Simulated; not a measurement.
Isolated molecules relaxed with PBE0-D4/def2-TZVP; ΔE leaves out vibrations. CCSD(T)/CBS is the MP2 limit (def2-TZVPP, def2-QZVPP) plus CCSD(T) − MP2 in def2-TZVPP, frozen cores. Double bonds are as drawn, so ΔE can hold a change between cis and trans. Functionals use def2-TZVPP. B3LYP here is the variant with VWN-RPA as its local correlation; programs differ in this. HSE06 is defined as in plane-wave codes. Each species was taken in one conformer, which may not be the lowest.

Consider the redistribution: `[NH2][Al]1[SiH2][S]1` + `B/C=C/[SiH3]` → `[BH2][Al]1[SiH2][S]1` + `N/C=C/[SiH3]`.

Question: Is it downhill or uphill in electronic energy at CCSD(T)/CBS, and by how much? (Estimate.)

Answer: the program gave: Uphill: ΔE = +152.7 kJ/mol.

Question: What do these levels give: PBE-D4, B3LYP, HSE06, MP2/def2-SVP, HF/CBS(def2), MP2/CBS(def2)? (An estimate is asked.)

Answer: The calculation gave: PBE-D4 121.5, B3LYP 142.2, HSE06 128.3, MP2/def2-SVP 148.1, HF/CBS(def2) 155.5, MP2/CBS(def2) 161.6 kJ/mol.

Largest T1 diagnostic among the species: 0.016.

From BLYP to BHLYP (50 % exact exchange), in def2-TZVPP and without D4, ΔE moves by +13.3 kJ/mol. Leaving LDA and LC-ωPBE aside and taking each functional with its dispersion term where it has one, the values, not all of them listed here, spread over 29.4 kJ/mol, from PBE-D4 to BHLYP-D4. LDA lies −5.0 kJ/mol from PBE without D4.

Wall-clock times of runs on species here (8 to 11 atoms): CCSD(T)/def2-SVP single point (4 runs), 2 to 4.1 s each; PBE0-D4/def2-TZVPP single point (4 runs), 2.9 to 4.2 s each; MP2/def2-QZVPP single point (4 runs), 18 to 31 s each; CCSD(T)/def2-TZVPP single point (4 runs), 55 s to 7.1 min each. They ran on 2 threads of Arm Neoverse V1 or Arm Neoverse V2. The hosts were shared, so the times are rough. The program was a development build.
